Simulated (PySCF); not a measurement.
Identify the unknown among the candidates.

All candidates are C4H4Cl2O.

| technique | computed result |
| --- | --- |
| UV, strongest line | among the 8 lowest singlet transitions: S2 at 5.51 eV (225 nm, f = 0.292) [TDDFT CAM-B3LYP/def2-SVPD] |
| Triplet | lowest triplet excitation (Tamm–Dancoff): 3.01 eV [TDA CAM-B3LYP/def2-SVPD] |
| Rotational structure | rotational constants A, B, C: 2.382, 1.152, 0.965 GHz [GFN2-xTB] |
| UV, first state | lowest singlet excitation: 3.51 eV (354 nm, f = 0.001) [TDDFT CAM-B3LYP/def2-SVPD] |
| Polarisability | 81.3 au [CAM-B3LYP/def2-SVPD] |
| Dipole | 3.29 D [CAM-B3LYP/def2-SVPD] |

Gas-phase values; electronic properties from PySCF, density fitting. Levels stand in brackets. Geometry: GFN2-xTB, one conformer, isolated molecule.

Question: Which candidate is it?
A. `O=C/C=C\C(Cl)Cl`
B. `C/C(=C/Cl)C(=O)Cl`
C. `C/C(Cl)=C/C(=O)Cl`

Answer: A. It is `O=C/C=C\C(Cl)Cl`. Numbering: `[O:1]=[CH:2]/[CH:3]=[CH:4]\[CH:5]([Cl:6])[Cl:7]`. Its formula, C4H4Cl2O, gives 2 degrees of unsaturation: 0 rings and 2 π bonds in the structure found. S1 is mainly HOMO→LUMO (weight 0.91); the largest Löwdin shares of the orbital it empties are 0.55 on the aldehyde oxygen, 0.13 on the aldehyde carbon, 0.08 on the formyl hydrogen and 0.07 on an alkene CH carbon, of the orbital it fills 0.22 on an alkene CH carbon, 0.22 on the aldehyde carbon, 0.18 on the aldehyde oxygen and 0.17 on an alkene CH carbon. The optimised geometry has point group Cs and is an asymmetric top.

The others, at the same levels:
- `C/C(Cl)=C/C(=O)Cl` fails: its computed lowest singlet excitation is 4.30 eV (288 nm, f = 0.000) (against 3.51 eV), lowest triplet excitation (Tamm–Dancoff) is 3.40 eV (against 3.01 eV) and static isotropic polarisability is 83.4 au (against 81.3 au).
- `C/C(=C/Cl)C(=O)Cl` fails: its computed lowest singlet excitation is 4.18 eV (296 nm, f = 0.000) (against 3.51 eV), strongest line among the 8 lowest singlet transitions is S2 at 5.15 eV (241 nm, f = 0.285) (against S2 at 5.51 eV) and rotational constant A is 3.479 GHz (against 2.382 GHz).

Each candidate is one conformer, not necessarily the lowest. The conformers computed, where there is a choice (atom-mapped SMILES and torsion angles):
- `[O:1]=[CH:2]/[CH:3]=[CH:4]\[CH:5]([Cl:6])[Cl:7]`: O1–C2–C3–C4 0°, C3–C4–C5–Cl6 -121°
- `[CH3:1]/[C:2]([Cl:3])=[CH:4]/[C:5](=[O:6])[Cl:7]`: C2–C4–C5–O6 0°
- `[CH3:1]/[C:2](=[CH:3]/[Cl:4])[C:5](=[O:6])[Cl:7]`: C1–C2–C5–O6 173°

Cost: 3 timed runs behind this (TDDFT CAM-B3LYP/def2-SVPD; inputs of 11 atoms) took 25 s to 2.2 min of wall time each, on one thread of Arm Neoverse V2 (where recorded). Some hosts were shared with other jobs.
